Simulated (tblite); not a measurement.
Species: C₇H₉AlO₂.
Geometry (GFN2-xTB, Å), atoms numbered from 1 in this order:
```xyz
19
C7H9AlO2 angstrom
C      5.254   -0.016   -0.690
C      3.824   -0.135   -0.527
C      2.632   -0.243   -0.390
C      1.237   -0.346   -0.228
C      0.412    0.711   -0.174
Al    -1.490    0.389    0.050
O     -2.329   -1.091    0.206
C     -3.708   -0.878    0.342
C     -4.032    0.661    0.317
O     -2.855    1.406    0.154
H      5.730   -0.990   -0.576
H      5.658    0.667    0.057
H      5.482    0.376   -1.681
H      0.846   -1.355   -0.146
H      0.830    1.710   -0.259
H     -4.230   -1.379   -0.480
H     -4.046   -1.313    1.289
H     -4.713    0.883   -0.511
H     -4.512    0.953    1.257
```

Calculated harmonic vibrations of the isolated species, GFN2-xTB (tblite), most abundant isotopes, no scaling. Errors from tens to a few hundred cm⁻¹ against measured bands are possible. One conformer, not necessarily the lowest. The optimisation stopped once no atom felt more than 0.01 eV/Å.

Lowest wavenumbers of the output (negative numbers stand for imaginary wavenumbers):
```
mode    cm-1
  1     -23.4
  2      34.9
  3      42.4
  4      67.4
  5      84.6
  6     104.8
  7     121.8
  8     185.1
```

**Question.** Is this structure a minimum?

**Answer.** Not by this Hessian. 1 mode is imaginary beyond 20i (23i cm⁻¹), so at this level the point lies at or near a first-order saddle. The curvature is small, so loose convergence or finite differences may be the whole cause.

**Question.** Which atoms move in the imaginary mode?

**Answer.** 23i: H12 (methyl hydrogen) 33 %, H13 (methyl hydrogen) 33 %, H11 (methyl hydrogen) 31 %. These are shares of the mass-weighted motion.

**Question.** What is the remedy?

**Answer.** Step along that mode in both directions, optimise again with tighter thresholds and repeat the frequencies. The zero-point energy of this point (87.8 kcal/mol) counts the 50 real modes alone, and thermal corrections from it aren't those of a minimum.

On one thread, Arm Neoverse V1 (aarch64), no GPU, shared host, this took 0.88 s of wall time. This covers the Hessian and the dipole derivatives.
